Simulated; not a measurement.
Consider the redistribution: `[CH3][Cd][CH3]` + `[NH2][Ga]([NH2])[SH]` → `[CH3][Cd][SH]` + `[CH3][Ga]([NH2])[NH2]`.

Gas-phase electronic energies from the program, PBE0-D4/def2-TZVP geometries. CBS: MP2 limit from def2 TZ/QZ plus the TZ coupled-cluster correction, frozen cores. Functionals use def2-TZVPP. Elements past krypton have def2 core potentials. For Cd, Ga outer-core shells are correlated without core-valence functions, which leaves a few kJ/mol of doubt a bond. Scalar relativity is left out up to krypton. One conformer a species, not always the lowest.

| species | B2PLYP energy (Eh) |
| --- | --- |
| `[CH3][Cd][CH3]` | -247.43902 |
| `[NH2][Ga]([NH2])[SH]` | -2435.12995 |
| `[CH3][Cd][SH]` | -606.27425 |
| `[CH3][Ga]([NH2])[NH2]` | -2076.30396 |

Q: Work out ΔE.

A: ΔE = (-606.27425) + (-2076.30396) − (-247.43902) − (-2435.12995) = -0.00924 Eh = -24.3 kJ/mol. CCSD(T)/CBS gives -28.6 kJ/mol.

Largest T1 diagnostic among the species: 0.012.

At CCSD(T), def2-SVP lies +7.3 kJ/mol from the extrapolated value and def2-TZVPP +8.4 kJ/mol. In def2-TZVPP, CCSD(T) changes the Hartree–Fock value by +14.7 kJ/mol (the triples alone add +2.5 kJ/mol) and MP2 changes it by +17.2 kJ/mol.

Wall times of runs on species here (7 to 11 atoms): PBE0-D4/def2-TZVPP single point (4 runs), 1.2 to 4.1 s each; PBE0-D4/def2-TZVP vibrational analysis (4 runs), 48 s to 2.2 min each. They ran on 2 to 4 threads of Arm Neoverse V2 (where recorded). Some hosts were shared, and the program was a development build.
